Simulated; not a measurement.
# Nudged elastic band run: BCl$_{3}$H$_{2}$

The input (input.yaml):

```yaml
crystal:
  periodic: [false, false, false]
  atoms:
    - { symbol: B, position_ang: [-0.010708, 0.570478, 0.052949] }
    - { symbol: Cl, position_ang: [-0.017386, 0.926677, 1.770282] }
    - { symbol: Cl, position_ang: [1.510025, 0.424548, -0.805127] }
    - { symbol: Cl, position_ang: [-1.524844, 0.366923, -0.804935] }
    - { symbol: H, position_ang: [0.106389, -2.639619, 0.638355] }
    - { symbol: H, position_ang: [0.054324, -2.319606, 1.334777] }
basis:
  gaussian: { orbitals: def2-SVP }
hamiltonian:
  xc: pbe
  dispersion: d4
neb:
  order_check: false
  images: 5
  f_tol: 0.05
  max_iterations: 60
  final_atoms:
    - { symbol: B, position_ang: [0.0215486, -0.42557077, -0.62725667] }
    - { symbol: Cl, position_ang: [0.00376537, -0.06835846, 2.58241858] }
    - { symbol: Cl, position_ang: [1.52157669, 0.41767904, -0.94426665] }
    - { symbol: Cl, position_ang: [-1.51894445, 0.33786194, -0.95238417] }
    - { symbol: H, position_ang: [0.05091366, -1.58003584, -0.26710175] }
    - { symbol: H, position_ang: [0.03894012, -1.35217491, 2.39489167] }
  initial_path:
    images:
      - { positions_ang: [[-0.010708, 0.570478, 0.052949], [-0.017386, 0.926677, 1.770282], [1.510025, 0.424548, -0.805127], [-1.524844, 0.366923, -0.804935], [0.106389, -2.639619, 0.638355], [0.054324, -2.319606, 1.334777]] }
      - { positions_ang: [[-0.00724722, 0.38531979, 0.04168498], [-0.01325154, 0.59154833, 1.92257609], [1.54415854, 0.30244836, -0.83889981], [-1.5529485, 0.26149157, -0.84114452], [0.09241092, -2.23177802, 0.56849625], [0.0546778, -1.97962903, 1.33358801]] }
      - { positions_ang: [[-0.00378643, 0.20016158, 0.03042097], [-0.00911708, 0.25641966, 2.07487018], [1.57829208, 0.18034872, -0.87267262], [-1.581053, 0.15606014, -0.87735405], [0.07843283, -1.82393704, 0.49863751], [0.05503159, -1.63965207, 1.33239902]] }
      - { positions_ang: [[-0.00032565, 0.01500337, 0.01915695], [-0.00498261, -0.07870901, 2.22716426], [1.61242563, 0.05824908, -0.90644543], [-1.6091575, 0.05062871, -0.91356357], [0.06445475, -1.41609605, 0.42877876], [0.05538539, -1.2996751, 1.33121003]] }
      - { positions_ang: [[0.00696577, -0.13185468, -0.19631426], [-0.00206662, -0.07525882, 2.34558237], [1.58214265, 0.17805907, -0.9190525], [-1.57908648, 0.14637312, -0.92650377], [0.05994105, -1.47074265, 0.19681859], [0.04990363, -1.31717504, 1.68577058]] }
      - { positions_ang: [[0.01425719, -0.27871272, -0.41178546], [0.00084937, -0.07180864, 2.46400048], [1.55185967, 0.29786906, -0.93165958], [-1.54901546, 0.24211753, -0.93944397], [0.05542736, -1.52538925, -0.03514158], [0.04442188, -1.33467498, 2.04033112]] }
      - { positions_ang: [[0.0215486, -0.42557077, -0.62725667], [0.00376537, -0.06835846, 2.58241858], [1.52157669, 0.41767904, -0.94426665], [-1.51894445, 0.33786194, -0.95238417], [0.05091366, -1.58003584, -0.26710175], [0.03894012, -1.35217491, 2.39489167]] }
```

Launched with:

```bash
$ dft run input.yaml --threads 1 --pin off --max-ram 2048MiB --backend cpu --events-out ev --progress --plain --runs-dir out
```

Output, in part (warnings, iteration lines, the closing report on the highest movable image, with atoms numbered from 0):

```
NEB end point (image 0): max|allowed force component| = 4.018e-3 eV/Å (the criterion of neb.relax_end_points is 1.000e-2)
NEB end point (image 6): max|allowed force component| = 2.842e-2 eV/Å (the criterion of neb.relax_end_points is 1.000e-2)
NEB iter   1: max|band force component| = 3.657e0 eV/Å  barrier→ = 2.7165 eV  barrier← = 2.0475 eV  Δτ_max = 0.2000 Å  (167 SCF iters)
NEB iter   2: max|band force component| = 1.535e0 eV/Å  barrier→ = 1.5096 eV  barrier← = 0.8406 eV  Δτ_max = 0.2000 Å  (148 SCF iters)
NEB iter   3: max|band force component| = 3.661e0 eV/Å  barrier→ = 1.5812 eV  barrier← = 0.9121 eV  Δτ_max = 0.1027 Å  (155 SCF iters)
NEB iter   4: max|band force component| = 1.600e0 eV/Å  barrier→ = 1.2638 eV  barrier← = 0.5948 eV  Δτ_max = 0.1024 Å  (138 SCF iters)
NEB iter   5: max|band force component| = 4.183e0 eV/Å  barrier→ = 1.1589 eV  barrier← = 0.4899 eV  Δτ_max = 0.0500 Å  (140 SCF iters)
NEB iter   6: max|band force component| = 3.401e0 eV/Å  barrier→ = 1.1391 eV  barrier← = 0.4701 eV  Δτ_max = 0.0511 Å  (129 SCF iters)
NEB iter   7: max|band force component| = 1.304e0 eV/Å  barrier→ = 1.1664 eV  barrier← = 0.4973 eV  Δτ_max = 0.0978 Å  (130 SCF iters)
NEB iter   8: max|band force component| = 6.763e-1 eV/Å  barrier→ = 1.1475 eV  barrier← = 0.4785 eV  Δτ_max = 0.0995 Å  (133 SCF iters)
NEB iter   9: max|band force component| = 9.059e-1 eV/Å  barrier→ = 1.1613 eV  barrier← = 0.4923 eV  Δτ_max = 0.0505 Å  (134 SCF iters)
NEB iter  10: max|band force component| = 1.138e0 eV/Å  barrier→ = 1.1830 eV  barrier← = 0.5140 eV  Δτ_max = 0.0248 Å  (131 SCF iters)
NEB iter  11: max|band force component| = 5.783e-1 eV/Å  barrier→ = 1.1709 eV  barrier← = 0.5019 eV  CI = image 3  Δτ_max = 0.0510 Å  (128 SCF iters)
NEB iter  12: max|band force component| = 5.894e-1 eV/Å  barrier→ = 1.2448 eV  barrier← = 0.5758 eV  CI = image 3  Δτ_max = 0.1021 Å  (128 SCF iters)
NEB iter  13: max|band force component| = 5.378e-1 eV/Å  barrier→ = 1.2930 eV  barrier← = 0.6240 eV  CI = image 3  Δτ_max = 0.1015 Å  (132 SCF iters)
NEB iter  14: max|band force component| = 2.939e0 eV/Å  barrier→ = 1.3026 eV  barrier← = 0.6336 eV  CI = image 3  Δτ_max = 0.0487 Å  (136 SCF iters)
NEB iter  15: max|band force component| = 1.780e0 eV/Å  barrier→ = 1.2976 eV  barrier← = 0.6286 eV  CI = image 3  Δτ_max = 0.0992 Å  (133 SCF iters)
NEB iter  16: max|band force component| = 4.158e-1 eV/Å  barrier→ = 1.2957 eV  barrier← = 0.6267 eV  CI = image 3  Δτ_max = 0.2000 Å  (135 SCF iters)
NEB iter  17: max|band force component| = 2.318e0 eV/Å  barrier→ = 1.2951 eV  barrier← = 0.6261 eV  CI = image 3  Δτ_max = 0.0988 Å  (141 SCF iters)
NEB iter  18: max|band force component| = 6.347e-1 eV/Å  barrier→ = 1.2945 eV  barrier← = 0.6255 eV  CI = image 3  Δτ_max = 0.1925 Å  (138 SCF iters)
NEB iter  19: max|band force component| = 1.527e0 eV/Å  barrier→ = 1.2942 eV  barrier← = 0.6252 eV  CI = image 3  Δτ_max = 0.1017 Å  (140 SCF iters)
NEB iter  20: max|band force component| = 5.203e-1 eV/Å  barrier→ = 1.2941 eV  barrier← = 0.6251 eV  CI = image 3  Δτ_max = 0.2000 Å  (129 SCF iters)
NEB iter  21: max|band force component| = 1.638e0 eV/Å  barrier→ = 1.2941 eV  barrier← = 0.6250 eV  CI = image 3  Δτ_max = 0.1024 Å  (125 SCF iters)
NEB iter  22: max|band force component| = 2.185e0 eV/Å  barrier→ = 1.2941 eV  barrier← = 0.6250 eV  CI = image 3  Δτ_max = 0.0503 Å  (121 SCF iters)
NEB iter  23: max|band force component| = 1.330e0 eV/Å  barrier→ = 1.2941 eV  barrier← = 0.6250 eV  CI = image 3  Δτ_max = 0.1040 Å  (117 SCF iters)
NEB iter  24: max|band force component| = 1.381e0 eV/Å  barrier→ = 1.2941 eV  barrier← = 0.6250 eV  CI = image 3  Δτ_max = 0.0502 Å  (120 SCF iters)
NEB iter  25: max|band force component| = 3.419e-1 eV/Å  barrier→ = 1.2941 eV  barrier← = 0.6250 eV  CI = image 3  Δτ_max = 0.0992 Å  (110 SCF iters)
NEB iter  26: max|band force component| = 5.870e-1 eV/Å  barrier→ = 1.2941 eV  barrier← = 0.6250 eV  CI = image 3  Δτ_max = 0.0507 Å  (124 SCF iters)
NEB iter  27: max|band force component| = 8.435e-1 eV/Å  barrier→ = 1.2941 eV  barrier← = 0.6250 eV  CI = image 3  Δτ_max = 0.0246 Å  (113 SCF iters)
NEB iter  28: max|band force component| = 2.745e-1 eV/Å  barrier→ = 1.2941 eV  barrier← = 0.6250 eV  CI = image 3  Δτ_max = 0.0498 Å  (109 SCF iters)
NEB iter  29: max|band force component| = 3.361e-1 eV/Å  barrier→ = 1.2941 eV  barrier← = 0.6250 eV  CI = image 3  Δτ_max = 0.0150 Å  (115 SCF iters)
NEB iter  30: max|band force component| = 3.875e-1 eV/Å  barrier→ = 1.2941 eV  barrier← = 0.6250 eV  CI = image 3  Δτ_max = 0.0075 Å  (108 SCF iters)
NEB iter  31: max|band force component| = 2.103e-1 eV/Å  barrier→ = 1.2941 eV  barrier← = 0.6250 eV  CI = image 3  Δτ_max = 0.0150 Å  (99 SCF iters)
NEB iter  32: max|band force component| = 5.839e-2 eV/Å  barrier→ = 1.2941 eV  barrier← = 0.6250 eV  CI = image 3  Δτ_max = 0.0300 Å  (106 SCF iters)
NEB iter  33: max|band force component| = 2.648e-1 eV/Å  barrier→ = 1.2941 eV  barrier← = 0.6250 eV  CI = image 3  Δτ_max = 0.0150 Å  (98 SCF iters)
NEB iter  34: max|band force component| = 4.639e-1 eV/Å  barrier→ = 1.2941 eV  barrier← = 0.6250 eV  CI = image 3  Δτ_max = 0.0075 Å  (104 SCF iters)
NEB iter  35: max|band force component| = 2.393e-1 eV/Å  barrier→ = 1.2941 eV  barrier← = 0.6250 eV  CI = image 3  Δτ_max = 0.0149 Å  (99 SCF iters)
NEB iter  36: max|band force component| = 1.822e-1 eV/Å  barrier→ = 1.2941 eV  barrier← = 0.6250 eV  CI = image 3  Δτ_max = 0.0150 Å  (98 SCF iters)
NEB iter  37: max|band force component| = 2.841e-1 eV/Å  barrier→ = 1.2941 eV  barrier← = 0.6250 eV  CI = image 3  Δτ_max = 0.0075 Å  (99 SCF iters)
NEB iter  38: max|band force component| = 7.258e-2 eV/Å  barrier→ = 1.2941 eV  barrier← = 0.6250 eV  CI = image 3  Δτ_max = 0.0150 Å  (94 SCF iters)
NEB iter  39: max|band force component| = 3.170e-2 eV/Å  barrier→ = 1.2941 eV  barrier← = 0.6250 eV  CI = image 3  Δτ_max = 0.0000 Å  (223 SCF iters)
Total energy: -38249.43167577 eV, -1405.6406876885 hartree
Atom 0 at     0.017437    -0.326597     0.010457 Å, force    -0.000048     0.000004    -0.000005 eV/Å
Atom 1 at     0.010053     0.132254     2.090678 Å, force    -0.000002     0.000001    -0.000000 eV/Å
Atom 2 at     1.555739     0.180915    -0.706484 Å, force     0.000012    -0.000004    -0.000002 eV/Å
Atom 3 at    -1.538217     0.126541    -0.705475 Å, force     0.000021    -0.000001     0.000009 eV/Å
Atom 4 at     0.040159    -1.615342     0.255694 Å, force     0.000011     0.000000    -0.000001 eV/Å
Atom 5 at     0.032628    -1.168371     1.241432 Å, force     0.000006     0.000000    -0.000001 eV/Å
Dipole moment:     0.005375    -0.303389     0.132052 e Å
```

It converged. A vibrational analysis at the climbing image gives one clearly imaginary mode, 657i cm⁻¹: a first-order saddle point. The orbitals stay closed-shell, which can raise the energy where a bond breaks towards radicals; this wasn't checked here.

Final band (atoms are numbered from 1 in the order of the input):

```csv
image,path coordinate (Å),energy (eV),B1–Cl2 (Å),H5–H6 (Å),B1–H5 (Å)
0,0.00,0.00,1.75,0.77,3.27
1,0.73,0.07,1.76,0.77,2.62
2,1.45,0.52,1.81,0.79,1.90
3,2.18,1.29,2.13,1.08,1.31
4,2.77,0.84,2.70,1.55,1.22
5,3.37,0.68,3.21,2.02,1.21
6,3.96,0.67,3.23,2.67,1.21
```

The run took 6.1 min on 1 thread of Arm Neoverse V1 (shared host), peak memory 0.14 GiB.
